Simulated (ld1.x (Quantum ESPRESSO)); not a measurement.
## What the settings do to the TM potential of uranium

Base potential:

ld1.x (Quantum ESPRESSO) 7.5 input, shortened:

```
&input
   title='U', zed=92., rel=1, dft='PBE', iswitch=3,
   config='[Rn] 5f3 6d1 7s1.75 7p0.25'
 /
 &inputp
   pseudotype=2, tm=.true., lloc=2,
   nlcc=.true., rcore=0.60
 /
4
7S  1  0   1.75   0.00  3.25  3.25  0.0
7P  2  1   0.25   0.00  4.15  4.15  0.0
5F  4  3   3.00   0.00  1.15  1.15  0.0
6D  3  2   1.00   0.00  3.70  3.70  0.0
 &test
   configts(1)='5f3 6d1 7s1.75 7p0.25'
 /
```

All-electron outer shells of the reference configuration (PBE, scalar-relativistic, ld1.x):

| shell | level (eV) | outermost node (bohr) | outermost maximum (bohr) |
| --- | --- | --- | --- |
| 6s | -48.23 | 0.78 | 1.35 |
| 6p | -23.60 | 0.89 | 1.61 |
| 7s | -4.46 | 1.75 | 3.46 |
| 5f | -3.70 | 0.44 | 1.05 |
| 6d | -2.61 | 1.07 | 2.41 |
| 7p | -1.33 | 2.21 | 4.97 |

Cutoffs, loose and tight: the cutoffs (Ry, on a coarse ladder) from which the occupation-weighted sum of valence levels, in a spherical-Bessel basis at the reference potential, stays within 10 and 1 mRy of its value at 400 Ry. They do not see the model core or the augmentation charge, which bear on the density cutoff. Test errors are all-electron minus pseudo excitation energies from the reference, over the configurations 5f3 6d1 7s2 7p0; 5f3 6d1 7s1 7p0; 5f3 6d1 7s0 7p0; 5f4 6d1 7s0 7p0; 5f2 6d0 7s0 7p0; 5f3 6d1 7s1 7p1; 5f3 6d0 7s2 7p1. A dash means not determined; rows that change the core or the reference have their own tests. The largest error is taken over the tests solved by every variant that gives reliable tests at all: 5f3 6d1 7s0 7p0; 5f3 6d1 7s1 7p0; 5f3 6d1 7s1 7p1; 5f3 6d1 7s2 7p0.

A true bound ghost makes a file unfit for plane-wave use even where its test errors are small: the radial tests pick states by their node count and pass the ghost by. Where a test does run into it, the solver fails or the error is huge.

```csv
change,outcome,"cutoff, loose","cutoff, tight",bound ghosts,largest test error (meV)
base,generated,140 Ry,160 Ry,s,-59
wave 5f (bound): rc 1.15 bohr becomes 5f (bound): rc 0.78 bohr,failed: run_pseudo: Errors in PS-KS equation,–,–,–,–
wave 5f (bound): rc 1.15 bohr becomes 5f (bound): rc 0.86 bohr,failed: run_pseudo: Errors in PS-KS equation,–,–,–,–
wave 5f (bound): rc 1.15 bohr becomes 5f (bound): rc 1.08 bohr,generated,140 Ry,180 Ry,s,-59
wave 5f (bound): rc 1.15 bohr becomes 5f (bound): rc 1.22 bohr,failed: run_pseudo: Errors in PS-KS equation,–,–,–,–
wave 5f (bound): rc 1.15 bohr becomes 5f (bound): rc 1.52 bohr,generated,100 Ry,110 Ry,s,-59
wave 5f (bound): rc 1.15 bohr becomes 5f (bound): rc 1.62 bohr,generated,100 Ry,110 Ry,s,-59
wave 5f (bound): rc 1.15 bohr becomes 5f (bound): rc 1.70 bohr,failed: run_pseudo: Errors in PS-KS equation,–,–,–,–
```

What comes out with this change to the base: wave 5f (bound): rc 1.15 bohr becomes 5f (bound): rc 1.42 bohr?

outcome: generated; cutoff, loose: 110 Ry; cutoff, tight: 120 Ry; bound ghosts: s; largest test error (meV): -59.

What comes out with this change to the base: wave 5f (bound): rc 1.15 bohr becomes 5f (bound): rc 0.94 bohr?

outcome: generated; cutoff, loose: 230 Ry; cutoff, tight: 260 Ry; bound ghosts: s; largest test error (meV): -59.

What comes out with this change to the base: wave 5f (bound): rc 1.15 bohr becomes 5f (bound): rc 1.32 bohr?

outcome: generated; cutoff, loose: 110 Ry; cutoff, tight: 140 Ry; bound ghosts: s; largest test error (meV): -59.

Reading the sweep of the f radius (base included, trends over the rows without a ghost): Bound ghosts are found at 0.94, 1.08, 1.15, 1.32, 1.42, 1.52, 1.62 bohr. Every judged row has one, so this setting neither creates nor removes them. The generation fails at 0.78, 0.86, 1.22, 1.7 bohr.

Cost: 11 timed runs behind this (4 unconverged or failed) lasted 0.48 to 2 s of wall time each (median 1.9 s), on one thread (processor not recorded).
